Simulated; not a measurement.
The numbers below are computed, except where a source is named.
Neutral nobelium inside a hard spherical wall (all orbitals vanish at R), configuration held at [Rn] 5f14 7s2 and not refilled when levels cross. Code: a radial shooting solver on a logarithmic mesh with Libxc functionals. Model: scalar-relativistic Kohn-Sham, LDA (Slater exchange, VWN5 correlation), spin-polarised, spherical densities, finite nucleus; Fermi nuclear charge, rms radius 5.9 fm (estimated from 0.836 A^(1/3) + 0.57 fm). Eigenvalues in eV for spin up, with the zero of energy where the potential of the charges vanishes at infinity; a dash marks a level that is unbound or too diffuse for the functional's potential to be trusted. A positive occupied level is held by the wall or, in an anion where self-interaction has pushed it up, behind a barrier. The pressure on the wall is -dE/dV.

| R (bohr) | E (hartree) | kinetic (hartree) | e(6s) | e(6p) | e(5f) | e(7s) | e(7p, empty) | e(6d, empty) | pressure (GPa) |
|---|---|---|---|---|---|---|---|---|---|
| free | -36524.3053 | 45117.352 | -63.970 | -25.904 | -5.998 | -4.330 | -0.847 | -0.426 | 0 |
| 15 | -36524.3053 | 45117.352 | -63.969 | -25.903 | -5.997 | -4.329 | -0.825 | -0.416 | < 0.0001 |
| 10 | -36524.3041 | 45117.366 | -63.884 | -25.819 | -5.913 | -4.259 | -0.475 | -0.256 | 0.0294 |
| 4 | -36523.6166 | 45120.660 | -57.370 | -19.710 | 0.711 | 7.506 | 20.978 | 8.874 | 130 |
| 3.5 | -36522.9358 | 45123.742 | -53.883 | -16.398 | 4.474 | 16.219 | 34.522 | 14.173 | 383 |
| 3 | -36521.2943 | 45130.996 | -47.488 | -9.874 | 11.636 | 34.094 | 60.195 | 24.329 | 1330 |
| 2 | -36502.0674 | 45206.231 | -3.577 | 43.986 | 59.385 | 177.74 | 239.95 | 101.88 | 30700 |
| 1.5 | -36441.0000 | 45422.308 | 101.85 | 181.39 | 148.40 | 491.34 | 601.24 | 279.71 | 258000 |

Run times: 8 timed runs behind this needed 0.38 to 0.52 s of wall time each (median 0.41 s), on one thread (processor not recorded).
